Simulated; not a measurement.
## Reading a saddle point

A first-order saddle point of C₂H₆FSi, doublet, PBE0-D4/def2-TZVP, with one imaginary mode of 572i cm⁻¹:

H1  (0.449, 0.007, 0.545)
Si2  (1.585, -0.937, -0.003)
F3  (1.111, -1.404, -1.464)
C4  (-0.951, 0.897, 0.686)
C5  (-1.704, 0.821, -0.381)
H6  (1.753, -2.152, 0.835)
H7  (2.881, -0.225, -0.148)
H8  (-1.053, 1.418, 1.629)
H9  (-1.415, 0.228, -1.246)
H10  (-2.657, 1.347, -0.452)
(Å)

Basis: def2-TZVPP and def2-QZVPP; cores frozen in the correlated methods; orbitals are unrestricted. Extrapolation: Hartree–Fock as exp(−7.88 √X), correlation as X^−2.97.

Which contacts change along the imaginary mode, and what lies on either side? (A judgement: the text doesn't fix the answer.)

By the calculation: The step is SiH₃F ([F][SiH3]) + C₂H₃ ([CH][CH2]) → SiH₂F ([F][SiH2]) + C₂H₄ (C=C), with the molecules in contact on both sides. Shortening one way: H1–C4; lengthening the same way: H1–Si2.
```csv
pair,one side (Å),saddle (Å),other side (Å)
H1–C4,3.10,1.67,1.09
H1–Si2,1.48,1.57,3.31
```

Which side is lower, and how far does the saddle lie above each? (To be estimated.)

The calculation gives: The side with H1–C4 short is lower by 18.88 kcal/mol; the saddle lies 26.04 kcal/mol above it and 7.16 kcal/mol above the other (CCSD(T) at an estimated basis limit (MP2 extrapolated from triple and quadruple zeta, plus CCSD(T) − MP2 in triple zeta); electronic energies).

No T1 diagnostic of these runs exceeds 0.031. ⟨S²⟩ of the unrestricted Hartree–Fock references: 0.75 to 0.96 (a pure state has 0.75). The unrestricted reference is spin-contaminated, which hurts MP2 most. The start structure is not quite a true minimum (one mode of 41i cm⁻¹). The end structure is not quite a true minimum (one mode of 34i cm⁻¹).

Radical steps of this kind take place in plasma deposition and etching.

Labels in which every atom is bracketed show which atoms are joined, not bond orders.

For scale, one of the runs: CCSD(T)/def2-TZVPP, 219 basis functions, launched by `dft run in.yaml --threads 8 --pin off --events-out ev --progress --plain --max-ram 19148MiB`. Time: 41 s of wall clock on 8 CPU threads of an AMD EPYC 9R45; the host was shared. Peak host memory: 9 GiB.
